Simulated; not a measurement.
The numbers below are computed, except where a source is named.
Pu LIII, 42 electrons, occupied as [Kr] 4d6 (the NIST ground configuration). Code: a radial shooting solver on a logarithmic mesh with Libxc functionals. Model: non-relativistic Kohn-Sham, PBE, spin-polarised, spherical densities, point nucleus; open shells are filled with parallel spins first (spin-orbit coupling, left out, can overturn this in heavy ions); relativity is left out, which matters for an element this heavy.

Unscreened Slater integrals over Kohn-Sham orbitals (hartree). They are taken over the spin-up orbitals. Empty in this configuration: 5s.

| integral | value |
|---|---|
| F0(4d,4d) | 2.9348 |
| F2(4d,4d) | 1.4987 |
| F4(4d,4d) | 1.0237 |
| F0(4d,4p) | 2.8647 |
| F2(4d,4p) | 1.4628 |
| G1(4d,4p) | 1.7564 |
| G3(4d,4p) | 1.1425 |
| F0(4d,4s) | 2.8401 |
| G2(4d,4s) | 1.3303 |
| F0(4d,5s) | 1.9698 |
| G2(4d,5s) | 0.19930 |
| F0(4p,4p) | 2.8107 |
| F2(4p,4p) | 1.4663 |
| F0(4p,4s) | 2.7881 |
| G1(4p,4s) | 1.8694 |
| F0(4p,5s) | 1.9515 |
| G1(4p,5s) | 0.20053 |
| F0(4s,4s) | 2.7682 |
| F0(4s,5s) | 1.9443 |
| G0(4s,5s) | 0.14818 |
| F0(5s,5s) | 1.6401 |

Derived for the open shells (J is the average intra-shell exchange parameter used in DFT+U). 4d: Racah B = F2/49 - 5 F4/441 = 0.01898 hartree, C = 35 F4/441 = 0.08124 hartree, C/B = 4.28, F4/F2 = 0.683, J = (F2 + F4)/14 = 0.1802 hartree.

Run time: the run behind this took 0.15 s (wall time) on one thread (processor not recorded).
